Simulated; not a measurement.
The polonium ion Po57+, configuration [Ar] 3d9 (the NIST ground configuration). Method: scalar-relativistic Kohn-Sham, LB94 model potential, spin-polarised, spherical densities, finite nucleus; open shells are filled with parallel spins first (spin-orbit coupling, left out, can overturn this in heavy ions); Fermi nuclear charge, rms radius 5.5628 fm; computed with a radial shooting solver on a logarithmic mesh with Libxc functionals. Some entries of the table are withheld. Estimate them.

orbital,occ.,eigenvalue (eV),r(max) (bohr)
1s down,1,-97032.72,0.009473
1s up,1,-97032.55,0.009473
2s up,1,-20345.71,0.05512
2s down,1,-20345.12,0.05512
2p up,3,-17882.62,0.04608
2p down,3,-17882.29,0.04608
3s up,1,-7343.763,0.1538
3s down,1,-7338.379,0.1538
3p up,3,-6635.395,0.1538
3p down,3,-6630.089,0.1538
3d up,5,(1),0.1242
3d down,4,(2),0.1242

Answer. 
(1) 3d up eigenvalue (eV): -5973.318
(2) 3d down eigenvalue (eV): -5967.910

The calculation behind this needed 0.1 s of wall time on one thread (processor not recorded).
